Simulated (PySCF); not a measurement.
Reading a saddle point

A first-order saddle point of CH8FNSi, closed shell, PBE0-D4/def2-TZVP, with one imaginary mode of 518i cm⁻¹:

```
12
angstrom
Si -0.6796 0.1628 0.0149
N -0.0198 -1.5458 0.3711
H -1.5703 -0.2194 -1.1441
H -1.6489 0.5789 1.0484
C 0.5310 1.3462 -0.7524
H 0.5517 -1.0375 1.2247
F 0.6745 0.1527 1.7150
H -0.7244 -2.2137 0.6586
H 0.5434 -1.9512 -0.3659
H 1.0308 1.9454 0.0064
H 1.2953 0.7917 -1.3066
H 0.0162 1.9897 -1.4701
```

PySCF 2.14 with density fitting (its default auxiliary sets; JK sets also for MP2 and CCSD(T)); basis: def2-TZVPP and def2-QZVPP; cores frozen in the correlated methods. Extrapolation: Hartree–Fock as exp(−7.88 √X), correlation as X^−2.97.

(1) Which contacts change along the imaginary mode, and what lies on either side? (A judgement: the text doesn't fix the answer.)

(2) Which side is lower, and how far does the saddle lie above each? (Judge from chemistry; the value comes from the calculation.)

No T1 diagnostic of these runs exceeds 0.012.

## Answers

(1) The calculation gives: The step is CH₇NSi ([CH3][SiH2][NH2]) + HF → CH₅FSi ([CH3][SiH2][F]) + NH₃, with the molecules in contact on both sides. Shortening one way: Si1–F7, N2–H6; lengthening the same way: Si1–N2, H6–F7.
```csv
pair,one side (Å),saddle (Å),other side (Å)
Si1–F7,3.48,2.17,1.61
N2–H6,1.67,1.15,1.01
Si1–N2,1.76,1.87,3.38
H6–F7,0.96,1.29,2.40
```

(2) The calculation gives: The side with Si1–F7, N2–H6 short is lower by 13.81 kcal/mol; the saddle lies 32.50 kcal/mol above it and 18.69 kcal/mol above the other (CCSD(T) at an estimated basis limit (MP2 extrapolated from triple and quadruple zeta, plus CCSD(T) − MP2 in triple zeta); electronic energies).

Steps of this kind, hydrogen fluoride cutting a network bond, underlie vapour etching and the fluorination step of atomic layer etching.

Labels in which every atom is bracketed show which atoms are joined, not bond orders.

For scale, one of the runs: CCSD(T)/def2-TZVPP, 247 basis functions, launched by `OMP_NUM_THREADS=4 python run.py`. Time: 28 min of wall clock on 4 CPU threads of an Intel Xeon; the host was shared. Peak host memory: 5.3 GiB.
